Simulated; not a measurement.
Consider the cleavage of the Si–B bond: `[CH3][SnH2][BH][SiH3]` + `ClC[TeH]` → `[SiH3][Te]CCl` + `[BH2][SnH2][CH3]`.

Calculated with an electronic-structure code (gas phase, PBE0-D4/def2-TZVP geometries, no zero-point term in ΔE). CCSD(T)/CBS adds triple-zeta CCSD(T) − MP2 to the extrapolated MP2 energy (def2 sets, frozen cores). DFT in def2-TZVPP. def2 core potentials past Kr. For Sn, Te outer-core shells are correlated without core-valence functions, which leaves a few kJ/mol of doubt a bond. Each species was taken in one conformer, which may not be the lowest.

| level | ΔE (kcal/mol) |
| --- | --- |
| PBE-D4 | -13.8 |
| PBE0 | -14.8 |
| HF/def2-QZVPP | -17.1 |
| CCSD/CBS(def2) | -15.6 |

Task: What does CCSD(T)/CBS give? (Estimate.)

Result: the program gave: -15.5 kcal/mol. The listed levels differ from it by 1.7, 0.7, -1.6, -0.1 kcal/mol.

Largest T1 diagnostic among the species: 0.013.

From PBE to PBE0 (25 % exact exchange), in def2-TZVPP and without D4, ΔE moves by −1.0 kcal/mol.

CCSD(T)/CBS has its own doubt, a few kJ/mol and more with outer-core shells, so smaller differences from it don't rank the levels.

Wall-clock times of runs on species here (6 to 13 atoms): PBE-D4/def2-TZVPP single point (4 runs), 2.3 to 3.2 s each; CCSD(T)/def2-TZVPP single point (4 runs), 51 s to 5.3 min each. They ran on 2 to 4 threads of Arm Neoverse V1. The hosts were shared, and the program was a development build.
